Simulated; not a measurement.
## Molecular dynamics of C₂H₉NOSi₂

input.yaml

```yaml
crystal:
  periodic: [false, false, false]
  atoms:
    - { symbol: C, position_ang: [-1.803242, 0.622435, 1.65154] }
    - { symbol: "N", position_ang: [-1.24408, -0.490941, 1.320085] }
    - { symbol: Si, position_ang: [-0.962298, -0.770281, -0.447861] }
    - { symbol: O, position_ang: [-1.470578, -2.360082, -0.804334] }
    - { symbol: Si, position_ang: [1.209038, -0.407244, -0.930356] }
    - { symbol: C, position_ang: [1.895594, 1.181295, -0.222211] }
    - { symbol: H, position_ang: [-2.168943, 1.424499, 0.954211] }
    - { symbol: H, position_ang: [-2.022959, 0.837354, 2.706285] }
    - { symbol: H, position_ang: [-1.93414, 0.056866, -1.157983] }
    - { symbol: H, position_ang: [-0.867752, -2.935976, -0.271109] }
    - { symbol: H, position_ang: [1.397459, -0.448613, -2.350852] }
    - { symbol: H, position_ang: [1.991824, -1.491627, -0.38144] }
    - { symbol: H, position_ang: [2.98331, 1.258186, -0.385478] }
    - { symbol: H, position_ang: [1.715657, 1.266922, 0.86689] }
    - { symbol: H, position_ang: [1.394415, 2.051381, -0.684363] }
basis:
  gaussian: { orbitals: STO-3G }
hamiltonian:
  xc: pbe0
  dispersion: d4
md:
  timestep: 0.25
  n_steps: 166
  ensemble: nvt_langevin
  temperature: 700.0
  initial_velocities: maxwell_boltzmann
  seed: 669419
  friction: 0.02
  masses: [{ species: H, mass: 10.0 }]
scf:
  lower_state_search: "off"
```

Launched with:

```bash
$ dft run input.yaml --threads 1 --pin off --max-ram 2048MiB --backend cpu --events-out ev --progress --plain --runs-dir out
```

It goes on from the last frame of an earlier run, with new velocities.

Output, in part (one step line in 3, the closing report, with atoms numbered from 0):

```
md step     0: t =     0.00 fs  T =   653.3 K  F+E_penalty+E_count = -21244.82153374 eV  E_kin = 1.266748 eV  (14 SCF iters)
md step     3: t =     0.75 fs  T =   666.0 K  F+E_penalty+E_count = -21244.78383212 eV  E_kin = 1.291324 eV  (14 SCF iters)
md step     6: t =     1.50 fs  T =   593.0 K  F+E_penalty+E_count = -21244.72239807 eV  E_kin = 1.149842 eV  (14 SCF iters)
md step     9: t =     2.25 fs  T =   569.3 K  F+E_penalty+E_count = -21244.64510741 eV  E_kin = 1.103792 eV  (14 SCF iters)
md step    12: t =     3.00 fs  T =   546.8 K  F+E_penalty+E_count = -21244.56537031 eV  E_kin = 1.060164 eV  (14 SCF iters)
md step    15: t =     3.75 fs  T =   546.4 K  F+E_penalty+E_count = -21244.48712046 eV  E_kin = 1.059396 eV  (14 SCF iters)
md step    18: t =     4.50 fs  T =   470.2 K  F+E_penalty+E_count = -21244.40619324 eV  E_kin = 0.911660 eV  (14 SCF iters)
md step    21: t =     5.25 fs  T =   381.2 K  F+E_penalty+E_count = -21244.33363560 eV  E_kin = 0.739048 eV  (14 SCF iters)
md step    24: t =     6.00 fs  T =   336.8 K  F+E_penalty+E_count = -21244.26948619 eV  E_kin = 0.653019 eV  (14 SCF iters)
md step    27: t =     6.75 fs  T =   314.3 K  F+E_penalty+E_count = -21244.22390273 eV  E_kin = 0.609481 eV  (14 SCF iters)
md step    30: t =     7.50 fs  T =   329.7 K  F+E_penalty+E_count = -21244.18998456 eV  E_kin = 0.639225 eV  (14 SCF iters)
md step    33: t =     8.25 fs  T =   331.9 K  F+E_penalty+E_count = -21244.16749362 eV  E_kin = 0.643484 eV  (14 SCF iters)
md step    36: t =     9.00 fs  T =   362.2 K  F+E_penalty+E_count = -21244.14731375 eV  E_kin = 0.702260 eV  (14 SCF iters)
md step    39: t =     9.75 fs  T =   372.5 K  F+E_penalty+E_count = -21244.13239564 eV  E_kin = 0.722212 eV  (14 SCF iters)
md step    42: t =    10.50 fs  T =   372.9 K  F+E_penalty+E_count = -21244.12480688 eV  E_kin = 0.723012 eV  (14 SCF iters)
md step    45: t =    11.25 fs  T =   326.3 K  F+E_penalty+E_count = -21244.12062431 eV  E_kin = 0.632594 eV  (14 SCF iters)
md step    48: t =    12.00 fs  T =   330.1 K  F+E_penalty+E_count = -21244.11803389 eV  E_kin = 0.639980 eV  (13 SCF iters)
md step    51: t =    12.75 fs  T =   377.8 K  F+E_penalty+E_count = -21244.11813623 eV  E_kin = 0.732568 eV  (13 SCF iters)
md step    54: t =    13.50 fs  T =   414.7 K  F+E_penalty+E_count = -21244.11801261 eV  E_kin = 0.804108 eV  (13 SCF iters)
md step    57: t =    14.25 fs  T =   404.7 K  F+E_penalty+E_count = -21244.11909127 eV  E_kin = 0.784606 eV  (14 SCF iters)
md step    60: t =    15.00 fs  T =   412.1 K  F+E_penalty+E_count = -21244.12524841 eV  E_kin = 0.799052 eV  (14 SCF iters)
md step    63: t =    15.75 fs  T =   380.3 K  F+E_penalty+E_count = -21244.13653519 eV  E_kin = 0.737405 eV  (14 SCF iters)
md step    66: t =    16.50 fs  T =   439.9 K  F+E_penalty+E_count = -21244.15465166 eV  E_kin = 0.852978 eV  (14 SCF iters)
md step    69: t =    17.25 fs  T =   488.5 K  F+E_penalty+E_count = -21244.17357344 eV  E_kin = 0.947200 eV  (14 SCF iters)
md step    72: t =    18.00 fs  T =   525.9 K  F+E_penalty+E_count = -21244.19437845 eV  E_kin = 1.019614 eV  (14 SCF iters)
md step    75: t =    18.75 fs  T =   545.8 K  F+E_penalty+E_count = -21244.20622166 eV  E_kin = 1.058249 eV  (14 SCF iters)
md step    78: t =    19.50 fs  T =   563.7 K  F+E_penalty+E_count = -21244.21630702 eV  E_kin = 1.092879 eV  (14 SCF iters)
md step    81: t =    20.25 fs  T =   576.8 K  F+E_penalty+E_count = -21244.22406695 eV  E_kin = 1.118326 eV  (14 SCF iters)
md step    84: t =    21.00 fs  T =   536.2 K  F+E_penalty+E_count = -21244.23663243 eV  E_kin = 1.039627 eV  (14 SCF iters)
md step    87: t =    21.75 fs  T =   544.8 K  F+E_penalty+E_count = -21244.24470152 eV  E_kin = 1.056347 eV  (14 SCF iters)
md step    90: t =    22.50 fs  T =   560.7 K  F+E_penalty+E_count = -21244.25995459 eV  E_kin = 1.087111 eV  (15 SCF iters)
md step    93: t =    23.25 fs  T =   561.7 K  F+E_penalty+E_count = -21244.27841384 eV  E_kin = 1.089032 eV  (15 SCF iters)
md step    96: t =    24.00 fs  T =   642.9 K  F+E_penalty+E_count = -21244.29600816 eV  E_kin = 1.246493 eV  (14 SCF iters)
md step    99: t =    24.75 fs  T =   696.7 K  F+E_penalty+E_count = -21244.30704663 eV  E_kin = 1.350913 eV  (14 SCF iters)
md step   102: t =    25.50 fs  T =   715.1 K  F+E_penalty+E_count = -21244.30184082 eV  E_kin = 1.386463 eV  (14 SCF iters)
md step   105: t =    26.25 fs  T =   716.5 K  F+E_penalty+E_count = -21244.28514539 eV  E_kin = 1.389257 eV  (14 SCF iters)
md step   108: t =    27.00 fs  T =   673.8 K  F+E_penalty+E_count = -21244.26296550 eV  E_kin = 1.306427 eV  (14 SCF iters)
md step   111: t =    27.75 fs  T =   616.6 K  F+E_penalty+E_count = -21244.24234787 eV  E_kin = 1.195519 eV  (14 SCF iters)
md step   114: t =    28.50 fs  T =   656.8 K  F+E_penalty+E_count = -21244.21441481 eV  E_kin = 1.273452 eV  (14 SCF iters)
md step   117: t =    29.25 fs  T =   650.8 K  F+E_penalty+E_count = -21244.17839032 eV  E_kin = 1.261804 eV  (14 SCF iters)
md step   120: t =    30.00 fs  T =   615.5 K  F+E_penalty+E_count = -21244.14482599 eV  E_kin = 1.193411 eV  (14 SCF iters)
md step   123: t =    30.75 fs  T =   565.3 K  F+E_penalty+E_count = -21244.10514890 eV  E_kin = 1.096033 eV  (14 SCF iters)
md step   126: t =    31.50 fs  T =   502.4 K  F+E_penalty+E_count = -21244.06198275 eV  E_kin = 0.974048 eV  (14 SCF iters)
md step   129: t =    32.25 fs  T =   489.6 K  F+E_penalty+E_count = -21244.01045619 eV  E_kin = 0.949372 eV  (14 SCF iters)
md step   132: t =    33.00 fs  T =   456.3 K  F+E_penalty+E_count = -21243.95796741 eV  E_kin = 0.884742 eV  (14 SCF iters)
md step   135: t =    33.75 fs  T =   437.8 K  F+E_penalty+E_count = -21243.90521602 eV  E_kin = 0.848788 eV  (14 SCF iters)
md step   138: t =    34.50 fs  T =   472.0 K  F+E_penalty+E_count = -21243.85983323 eV  E_kin = 0.915112 eV  (14 SCF iters)
md step   141: t =    35.25 fs  T =   486.8 K  F+E_penalty+E_count = -21243.82642333 eV  E_kin = 0.943878 eV  (14 SCF iters)
md step   144: t =    36.00 fs  T =   541.0 K  F+E_penalty+E_count = -21243.81260408 eV  E_kin = 1.048900 eV  (14 SCF iters)
md step   147: t =    36.75 fs  T =   532.3 K  F+E_penalty+E_count = -21243.82870657 eV  E_kin = 1.032162 eV  (14 SCF iters)
md step   150: t =    37.50 fs  T =   600.2 K  F+E_penalty+E_count = -21243.85474731 eV  E_kin = 1.163638 eV  (14 SCF iters)
md step   153: t =    38.25 fs  T =   641.7 K  F+E_penalty+E_count = -21243.89223349 eV  E_kin = 1.244216 eV  (14 SCF iters)
md step   156: t =    39.00 fs  T =   606.9 K  F+E_penalty+E_count = -21243.94418242 eV  E_kin = 1.176712 eV  (14 SCF iters)
md step   159: t =    39.75 fs  T =   667.0 K  F+E_penalty+E_count = -21243.99799908 eV  E_kin = 1.293205 eV  (14 SCF iters)
md step   162: t =    40.50 fs  T =   662.8 K  F+E_penalty+E_count = -21244.04833149 eV  E_kin = 1.285008 eV  (14 SCF iters)
md step   165: t =    41.25 fs  T =   646.8 K  F+E_penalty+E_count = -21244.08028835 eV  E_kin = 1.254022 eV  (13 SCF iters)
md step   166: t =    41.50 fs  T =   663.2 K  F+E_penalty+E_count = -21244.08612305 eV  E_kin = 1.285962 eV  (14 SCF iters)
Total energy: -21244.08614451 eV, -780.7057660521 hartree
Atom 0 at    -1.841795     0.668045     1.637202 Å, force    -0.620449     0.414153    -0.507989 eV/Å
Atom 1 at    -1.351640    -0.489088     1.343488 Å, force     0.315550    -0.116073    -0.525979 eV/Å
Atom 2 at    -1.100974    -0.713869    -0.469750 Å, force     1.360913     1.045084    -0.061765 eV/Å
Atom 3 at    -1.563586    -2.325428    -0.621782 Å, force    -0.065518    -1.033418    -0.686910 eV/Å
Atom 4 at     1.190068    -0.395272    -0.878297 Å, force    -1.262501     2.774801    -2.398150 eV/Å
Atom 5 at     1.763534     1.241742    -0.018459 Å, force    -0.919273    -0.144101     0.781660 eV/Å
Atom 6 at    -2.080040     1.427097     0.828265 Å, force    -0.076341    -0.011087     1.295589 eV/Å
Atom 7 at    -2.124526     0.867663     2.700116 Å, force     0.180866     0.448030    -0.561484 eV/Å
Atom 8 at    -1.969764     0.173320    -1.328344 Å, force     0.556491    -0.838849     0.907974 eV/Å
Atom 9 at    -0.712760    -2.830212    -0.372194 Å, force    -0.421843     0.028598     0.031977 eV/Å
Atom 10 at     1.362530    -0.068279    -2.412519 Å, force    -0.185289    -0.913410     2.510568 eV/Å
Atom 11 at     1.933418    -1.558816    -0.514156 Å, force     0.408023    -0.263299     0.169220 eV/Å
Atom 12 at     2.827403     1.379793    -0.077595 Å, force     1.130758    -0.347500    -0.178191 eV/Å
Atom 13 at     1.553195     1.193718     1.099730 Å, force    -0.151756     0.461701    -1.649818 eV/Å
Atom 14 at     1.379604     2.194538    -0.501996 Å, force    -0.249628    -1.504631     0.873297 eV/Å
Dipole moment:     0.258748     0.191194    -0.208947 e Å
```

All steps were run. The mean temperature of the second half is 16 % below the set value. A run of 0.042 ps of so small a system gives no equilibrium averages. Limits of this set-up: minimal basis.

The same pairs are bonded in the first frame and the last. Pairs count as bonded within 1.25 times the sum of covalent radii (0.12 Å more for H–H).

Last frame:

```xyz
15
Properties=species:S:1:pos:R:3
C -1.842 0.668 1.637
N -1.352 -0.489 1.343
Si -1.101 -0.714 -0.470
O -1.564 -2.325 -0.622
Si 1.190 -0.395 -0.878
C 1.764 1.242 -0.018
H -2.080 1.427 0.828
H -2.124 0.868 2.700
H -1.970 0.173 -1.328
H -0.713 -2.830 -0.372
H 1.363 -0.068 -2.413
H 1.933 -1.559 -0.514
H 2.827 1.380 -0.078
H 1.553 1.194 1.100
H 1.380 2.195 -0.502
```

Time of the run: 6 min on 1 thread of Arm Neoverse V2, with other jobs on the host, peak memory 0.23 GiB.
